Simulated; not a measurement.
Nudged elastic band run: BFH$_{5}$OP

Input:

```yaml
crystal:
  periodic: [false, false, false]
  atoms:
    - { symbol: B, position_ang: [0.160655, -0.798569, -0.431543] }
    - { symbol: F, position_ang: [0.046874, -1.360612, 0.76251] }
    - { symbol: H, position_ang: [1.182949, -0.267222, -0.735906] }
    - { symbol: O, position_ang: [-0.855677, -0.86837, -1.29436] }
    - { symbol: H, position_ang: [-1.628686, -1.300846, -0.960466] }
    - { symbol: P, position_ang: [-0.72253, 2.453538, 1.50864] }
    - { symbol: H, position_ang: [-1.80506, 3.360506, 1.524804] }
    - { symbol: H, position_ang: [0.284328, 3.441985, 1.450714] }
    - { symbol: H, position_ang: [-0.665253, 2.27829, 2.908406] }
basis:
  gaussian: { orbitals: def2-SVP }
hamiltonian:
  xc: hf
neb:
  order_check: false
  images: 9
  f_tol: 0.05
  max_iterations: 60
  final_atoms:
    - { symbol: B, position_ang: [-0.08315371, 0.83467406, -0.41338134] }
    - { symbol: F, position_ang: [-1.58838802, -0.49259506, 2.60298854] }
    - { symbol: H, position_ang: [0.64286571, 0.80653509, -1.37088226] }
    - { symbol: O, position_ang: [-0.63582392, -0.32108743, 0.03426592] }
    - { symbol: H, position_ang: [-0.41303202, -1.09205847, -0.46659193] }
    - { symbol: P, position_ang: [-0.57362306, 2.51766083, 0.39211328] }
    - { symbol: H, position_ang: [-0.73137824, 2.11157256, 1.73112414] }
    - { symbol: H, position_ang: [0.71511422, 3.07972448, 0.49286648] }
    - { symbol: H, position_ang: [-1.33498097, -0.50572607, 1.73029618] }
  initial_path:
    images:
      - { positions_ang: [[0.160655, -0.798569, -0.431543], [0.046874, -1.360612, 0.76251], [1.182949, -0.267222, -0.735906], [-0.855677, -0.86837, -1.29436], [-1.628686, -1.300846, -0.960466], [-0.72253, 2.453538, 1.50864], [-1.80506, 3.360506, 1.524804], [0.284328, 3.441985, 1.450714], [-0.665253, 2.27829, 2.908406]] }
      - { positions_ang: [[0.13420729, -0.63051049, -0.3519625], [0.05325862, -1.08881219, 0.93701535], [1.15410322, -0.19008567, -0.72024926], [-0.92679964, -0.69721895, -1.17612427], [-1.63572757, -1.21932846, -0.86911718], [-0.64769987, 2.37919357, 1.3525461], [-1.78394223, 3.1762891, 1.31526547], [0.20716355, 3.17736433, 1.5857695], [-0.55696337, 2.03180876, 2.65965577]] }
      - { positions_ang: [[0.10775958, -0.46245198, -0.27238199], [0.05964324, -0.81701238, 1.11152071], [1.12525745, -0.11294934, -0.70459252], [-0.99792228, -0.52606789, -1.05788854], [-1.64276914, -1.13781092, -0.77776835], [-0.57286974, 2.30484913, 1.19645221], [-1.76282445, 2.99207221, 1.10572694], [0.1299991, 2.91274366, 1.720825], [-0.44867374, 1.78532751, 2.41090555]] }
      - { positions_ang: [[0.08131187, -0.29439347, -0.19280149], [0.06602786, -0.54521257, 1.28602606], [1.09641167, -0.03581301, -0.68893579], [-1.06904492, -0.35491684, -0.9396528], [-1.64981072, -1.05629338, -0.68641953], [-0.49803961, 2.2305047, 1.04035831], [-1.74170668, 2.80785531, 0.89618841], [0.05283464, 2.64812299, 1.85588051], [-0.34038411, 1.53884627, 2.16215532]] }
      - { positions_ang: [[0.05486416, -0.12633496, -0.11322098], [0.07241248, -0.27341276, 1.46053141], [1.06756589, 0.04132332, -0.67327905], [-1.14016757, -0.18376579, -0.82141707], [-1.65685229, -0.97477584, -0.59507071], [-0.42320948, 2.15616026, 0.88426442], [-1.72058891, 2.62363841, 0.68664988], [-0.02432981, 2.38350232, 1.99093601], [-0.23209448, 1.29236503, 1.9134051]] }
      - { positions_ang: [[0.02841645, 0.04172355, -0.03364048], [0.0787971, -0.00161295, 1.63503676], [1.03872011, 0.11845965, -0.65762231], [-1.21129021, -0.01261474, -0.70318134], [-1.66389386, -0.8932583, -0.50372188], [-0.34837935, 2.08181583, 0.72817052], [-1.69947114, 2.43942152, 0.47711135], [-0.10149426, 2.11888165, 2.12599151], [-0.12380485, 1.04588378, 1.66465487]] }
      - { positions_ang: [[0.00610242, 0.20031366, -0.10958865], [-0.25463992, -0.09980937, 1.82862712], [0.95954923, 0.25607473, -0.8002743], [-1.09619695, -0.07430928, -0.55569189], [-1.41372149, -0.93301834, -0.49629589], [-0.39342809, 2.16898483, 0.66095907], [-1.50585256, 2.37385173, 0.7279139], [0.06182744, 2.31105022, 1.7993665], [-0.36604007, 0.73556181, 1.67778313]] }
      - { positions_ang: [[-0.01621161, 0.35890376, -0.18553682], [-0.58807695, -0.19800579, 2.02221747], [0.88037835, 0.39368982, -0.94292629], [-0.98110369, -0.13600381, -0.40820244], [-1.16354912, -0.97277837, -0.4888699], [-0.43847683, 2.25615383, 0.59374762], [-1.31223398, 2.30828193, 0.97871646], [0.22514913, 2.50321878, 1.4727415], [-0.6082753, 0.42523984, 1.6909114]] }
      - { positions_ang: [[-0.03852565, 0.51749386, -0.26148499], [-0.92151397, -0.29620221, 2.21580783], [0.80120747, 0.53130491, -1.08557828], [-0.86601043, -0.19769835, -0.26071299], [-0.91337675, -1.0125384, -0.48144391], [-0.48352558, 2.34332283, 0.52653617], [-1.1186154, 2.24271214, 1.22951902], [0.38847083, 2.69538735, 1.14611649], [-0.85051052, 0.11491787, 1.70403966]] }
      - { positions_ang: [[-0.06083968, 0.67608396, -0.33743316], [-1.25495099, -0.39439864, 2.40939818], [0.72203659, 0.66892, -1.22823027], [-0.75091717, -0.25939289, -0.11322353], [-0.66320438, -1.05229843, -0.47401792], [-0.52857432, 2.43049183, 0.45932473], [-0.92499682, 2.17714235, 1.48032158], [0.55179252, 2.88755591, 0.81949149], [-1.09274575, -0.1954041, 1.71716792]] }
      - { positions_ang: [[-0.08315371, 0.83467406, -0.41338134], [-1.58838802, -0.49259506, 2.60298854], [0.64286571, 0.80653509, -1.37088226], [-0.63582392, -0.32108743, 0.03426592], [-0.41303202, -1.09205847, -0.46659193], [-0.57362306, 2.51766083, 0.39211328], [-0.73137824, 2.11157256, 1.73112414], [0.71511422, 3.07972448, 0.49286648], [-1.33498097, -0.50572607, 1.73029618]] }
```

Command:

```bash
$ dft run input.yaml --threads 1 --pin off --max-ram 2048MiB --backend cpu --events-out ev --progress --plain --runs-dir out
```

Output, in part (warnings, iteration lines, the closing report on the highest movable image, with atoms numbered from 0):

```
NEB end point (image 0): max|allowed force component| = 2.752e-2 eV/Å (the criterion of neb.relax_end_points is 1.000e-2)
NEB end point (image 10): max|allowed force component| = 1.407e-2 eV/Å (the criterion of neb.relax_end_points is 1.000e-2)
NEB iter   1: max|band force component| = 3.476e1 eV/Å  barrier→ = 16.3692 eV  barrier← = 14.7978 eV  Δτ_max = 0.1996 Å  (380 SCF iters)
NEB iter   2: max|band force component| = 9.210e0 eV/Å  barrier→ = 4.6138 eV  barrier← = 3.0425 eV  Δτ_max = 0.2000 Å  (321 SCF iters)
NEB iter   3: max|band force component| = 5.159e0 eV/Å  barrier→ = 4.0225 eV  barrier← = 2.4512 eV  Δτ_max = 0.2000 Å  (295 SCF iters)
NEB iter   4: max|band force component| = 1.572e0 eV/Å  barrier→ = 3.8407 eV  barrier← = 2.2694 eV  Δτ_max = 0.2000 Å  (292 SCF iters)
NEB iter   5: max|band force component| = 1.925e0 eV/Å  barrier→ = 3.5764 eV  barrier← = 2.0050 eV  Δτ_max = 0.1017 Å  (298 SCF iters)
NEB iter   6: max|band force component| = 5.688e0 eV/Å  barrier→ = 3.4175 eV  barrier← = 1.8461 eV  Δτ_max = 0.0507 Å  (299 SCF iters)
NEB iter   7: max|band force component| = 1.568e0 eV/Å  barrier→ = 3.2783 eV  barrier← = 1.7070 eV  Δτ_max = 0.1011 Å  (305 SCF iters)
NEB iter   8: max|band force component| = 9.511e-1 eV/Å  barrier→ = 3.2586 eV  barrier← = 1.6873 eV  Δτ_max = 0.1012 Å  (302 SCF iters)
NEB iter   9: max|band force component| = 7.357e-1 eV/Å  barrier→ = 3.3118 eV  barrier← = 1.7405 eV  Δτ_max = 0.1012 Å  (297 SCF iters)
NEB iter  10: max|band force component| = 9.920e-1 eV/Å  barrier→ = 3.2730 eV  barrier← = 1.7016 eV  Δτ_max = 0.0503 Å  (291 SCF iters)
NEB iter  11: max|band force component| = 7.653e-1 eV/Å  barrier→ = 3.3092 eV  barrier← = 1.7378 eV  Δτ_max = 0.0498 Å  (297 SCF iters)
NEB iter  12: max|band force component| = 1.025e0 eV/Å  barrier→ = 3.3631 eV  barrier← = 1.7917 eV  CI = image 5  Δτ_max = 0.1011 Å  (299 SCF iters)
NEB iter  13: max|band force component| = 9.526e-1 eV/Å  barrier→ = 3.2770 eV  barrier← = 1.7056 eV  CI = image 5  Δτ_max = 0.2000 Å  (298 SCF iters)
NEB iter  14: max|band force component| = 1.233e0 eV/Å  barrier→ = 3.3398 eV  barrier← = 1.7685 eV  CI = image 5  Δτ_max = 0.1998 Å  (290 SCF iters)
NEB iter  15: max|band force component| = 1.894e0 eV/Å  barrier→ = 3.8237 eV  barrier← = 2.2523 eV  CI = image 5  Δτ_max = 0.0989 Å  (303 SCF iters)
NEB iter  16: max|band force component| = 1.324e0 eV/Å  barrier→ = 3.6913 eV  barrier← = 2.1200 eV  CI = image 5  Δτ_max = 0.1615 Å  (302 SCF iters)
NEB iter  17: max|band force component| = 6.579e-1 eV/Å  barrier→ = 3.6357 eV  barrier← = 2.0643 eV  CI = image 5  Δτ_max = 0.2000 Å  (303 SCF iters)
NEB iter  18: max|band force component| = 5.131e-1 eV/Å  barrier→ = 3.5720 eV  barrier← = 2.0007 eV  CI = image 5  Δτ_max = 0.1934 Å  (300 SCF iters)
NEB iter  19: max|band force component| = 2.387e0 eV/Å  barrier→ = 3.5504 eV  barrier← = 1.9790 eV  CI = image 5  Δτ_max = 0.1007 Å  (307 SCF iters)
NEB iter  20: max|band force component| = 6.450e-1 eV/Å  barrier→ = 3.5418 eV  barrier← = 1.9704 eV  CI = image 5  Δτ_max = 0.1955 Å  (295 SCF iters)
NEB iter  21: max|band force component| = 6.815e-1 eV/Å  barrier→ = 3.5391 eV  barrier← = 1.9677 eV  CI = image 5  Δτ_max = 0.1000 Å  (300 SCF iters)
NEB iter  22: max|band force component| = 2.886e-1 eV/Å  barrier→ = 3.5387 eV  barrier← = 1.9673 eV  CI = image 5  Δτ_max = 0.0603 Å  (294 SCF iters)
NEB iter  23: max|band force component| = 1.311e-1 eV/Å  barrier→ = 3.5384 eV  barrier← = 1.9670 eV  CI = image 5  Δτ_max = 0.0632 Å  (297 SCF iters)
NEB iter  24: max|band force component| = 1.447e-1 eV/Å  barrier→ = 3.5382 eV  barrier← = 1.9668 eV  CI = image 5  Δτ_max = 0.0316 Å  (272 SCF iters)
NEB iter  25: max|band force component| = 2.109e-1 eV/Å  barrier→ = 3.5380 eV  barrier← = 1.9666 eV  CI = image 5  Δτ_max = 0.0158 Å  (272 SCF iters)
NEB iter  26: max|band force component| = 1.900e-1 eV/Å  barrier→ = 3.5379 eV  barrier← = 1.9665 eV  CI = image 5  Δτ_max = 0.0158 Å  (267 SCF iters)
NEB iter  27: max|band force component| = 1.427e-1 eV/Å  barrier→ = 3.5377 eV  barrier← = 1.9664 eV  CI = image 5  Δτ_max = 0.0317 Å  (265 SCF iters)
NEB iter  28: max|band force component| = 2.203e-1 eV/Å  barrier→ = 3.5377 eV  barrier← = 1.9663 eV  CI = image 5  Δτ_max = 0.0158 Å  (273 SCF iters)
NEB iter  29: max|band force component| = 7.849e-2 eV/Å  barrier→ = 3.5376 eV  barrier← = 1.9663 eV  CI = image 5  Δτ_max = 0.0158 Å  (267 SCF iters)
NEB iter  30: max|band force component| = 9.412e-2 eV/Å  barrier→ = 3.5376 eV  barrier← = 1.9662 eV  CI = image 5  Δτ_max = 0.0079 Å  (273 SCF iters)
NEB iter  31: max|band force component| = 4.883e-2 eV/Å  barrier→ = 3.5376 eV  barrier← = 1.9662 eV  CI = image 5  Δτ_max = 0.0000 Å  (693 SCF iters)
Total energy: -14757.92182671 eV, -542.3436238529 hartree
Atom 0 at    -0.194250     0.122811     0.156087 Å, force    -0.003590     0.002704     0.004441 eV/Å
Atom 1 at    -0.218243    -0.300044     1.694652 Å, force     0.000874     0.000242    -0.000511 eV/Å
Atom 2 at     0.921941     0.015160    -0.254405 Å, force     0.001826    -0.000302    -0.000966 eV/Å
Atom 3 at    -1.292382    -0.379555    -0.459805 Å, force     0.002967     0.001607    -0.003891 eV/Å
Atom 4 at    -1.120265    -0.801706    -1.285463 Å, force    -0.002421    -0.002632     0.001051 eV/Å
Atom 5 at    -0.480840     2.252216     0.541208 Å, force     0.000315    -0.001334    -0.001889 eV/Å
Atom 6 at    -1.675102     2.482051     1.253666 Å, force     0.000117     0.000237     0.000823 eV/Å
Atom 7 at     0.437831     2.738686     1.493947 Å, force     0.000047     0.000858     0.001214 eV/Å
Atom 8 at    -0.381089     0.809081     1.592913 Å, force    -0.000135    -0.001380    -0.000273 eV/Å
Dipole moment:     0.101601    -0.021011    -0.115689 e Å
```

The run converged. Neighbouring images differ by up to 2.9 eV, so the band resolves the path poorly. A vibrational analysis at the climbing image gives one clearly imaginary mode, 1665i cm⁻¹: a first-order saddle point. The orbitals stay closed-shell, which can raise the energy where a bond breaks towards radicals; this wasn't checked here.

Final band (atoms are numbered from 1 in the order of the input):

```
image  path coordinate (Å)  energy (kJ/mol)  B1–F2 (Å)  P6–H9 (Å)  B1–P6 (Å)
    0                 0.00              0.0       1.32       1.41       3.89
    1                 0.98              0.9       1.33       1.41       3.80
    2                 1.96              5.9       1.33       1.41       3.62
    3                 2.93             58.2       1.33       1.41       3.07
    4                 3.91             63.0       1.33       1.41       2.84
    5                 4.89            341.3       1.60       1.79       2.18
    6                 5.88            188.4       2.44       2.49       1.97
    7                 6.87            168.8       2.92       3.27       1.94
    8                 7.87            161.3       3.12       3.46       1.93
    9                 8.86            154.8       3.43       3.44       1.93
   10                 9.85            151.6       3.62       3.39       1.93
```

The run took 4.6 min on 1 thread of Arm Neoverse V2, on a shared host, peak memory 0.15 GiB.
